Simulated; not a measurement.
Results of a calculation; reference values are marked as such.
Task: Species: Po+. Configuration: [Hg] 6p3. Code: a radial shooting solver on a logarithmic mesh with Libxc functionals. Model: Dirac Kohn-Sham, HCTH/407, spin-unpolarised, spherical densities, finite nucleus; open shells fill j = l - 1/2 first; Fermi nuclear charge, rms radius 5.5628 fm. Some entries of the table are withheld. Estimate them.

| orbital | occ. | eigenvalue (eV) | r(max) (bohr) | <r> (bohr) |
|---|---|---|---|---|
| 1s1/2 | 2 | -93021.44 | 0.009484 | 0.01555 |
| 2s1/2 | 2 | -16794.40 | 0.05550 | 0.06469 |
| 2p1/2 | 2 | (1) | 0.04041 | 0.05291 |
| 2p3/2 | 4 | (2) | 0.04835 | 0.06207 |
| 3s1/2 | 2 | -4084.463 | 0.1562 | 0.1681 |
| 3p1/2 | 2 | -3793.467 | (3) | 0.1587 |
| 3p3/2 | 4 | -3241.390 | (4) | 0.1753 |
| 3d3/2 | 4 | -2762.108 | 0.1248 | 0.1520 |
| 3d5/2 | 6 | -2645.288 | 0.1292 | 0.1570 |
| 4s1/2 | 2 | -957.0420 | 0.3500 | 0.3698 |
| 4p1/2 | 2 | -829.3839 | 0.3470 | 0.3701 |
| 4p3/2 | 4 | -692.1360 | 0.3792 | 0.4049 |
| 4d3/2 | 4 | -483.7360 | 0.3693 | 0.4073 |
| 4d5/2 | 6 | -458.0623 | 0.3789 | 0.4183 |
| 4f5/2 | 6 | -186.4379 | 0.3317 | 0.4248 |
| 4f7/2 | 8 | -180.4099 | 0.3361 | 0.4308 |
| 5s1/2 | 2 | -180.1228 | 0.7535 | 0.8090 |
| 5p1/2 | 2 | -134.9840 | 0.7858 | 0.8576 |
| 5p3/2 | 4 | -107.6521 | 0.8609 | 0.9448 |
| 5d3/2 | 4 | -43.7633 | 0.9784 | 1.146 |
| 5d5/2 | 6 | -40.2687 | 1.007 | 1.185 |
| 6s1/2 | 2 | -24.5708 | 1.776 | 2.016 |
| 6p1/2 | 2 | -14.7322 | 2.051 | 2.416 |
| 6p3/2 | 1 | -11.9338 | 2.308 | 2.743 |

Result: 
(1) 2p1/2 eigenvalue (eV): -16157.06
(2) 2p3/2 eigenvalue (eV): -13701.39
(3) 3p1/2 r(max) (bohr): 0.1452
(4) 3p3/2 r(max) (bohr): 0.1612

The run behind this took 0.17 s of wall time on one thread (processor not recorded).
